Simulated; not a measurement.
The gradient vanishes at this geometry of SeCl4 (point group D4h).

```xyz
5

Se     0.0000     0.0000     0.0000
Cl     2.2846     0.0000     0.0000
Cl     0.0000     2.2846     0.0000
Cl    -2.2846     0.0000     0.0000
Cl     0.0000    -2.2846     0.0000
```
Charge 0, spin multiplicity 1.

Question: Minimum or saddle, according to PBE0-D3(BJ)/def2-TZVP, restricted?

Answer: Saddle of order 2, 327i, 83i cm⁻¹. Modes (cm⁻¹): 327i, 83i, 157, 157, 180, 286, 320, 320, 332. The lowest imaginary mode moves mainly Se1, Cl2, Cl3, Cl4, Cl5. Stepping along it and relaxing lowers the energy by 27.3 kcal/mol: the bonds are kept, in a shape that is four-coordinate with largest angles of 145° and 145° (that point against this one: Cl–Se 2.24 against 2.28 Å; sorted bond angles differing by up to 35°), and the point group is then C4v (first-order saddle, 75i cm⁻¹). Further pushes lead 10.5 kcal/mol lower still, to a minimum (same bonds, four-coordinate with largest angles of 176° and 102°; C2v). The finite-difference Hessian keeps the D3 coordination weights fixed.
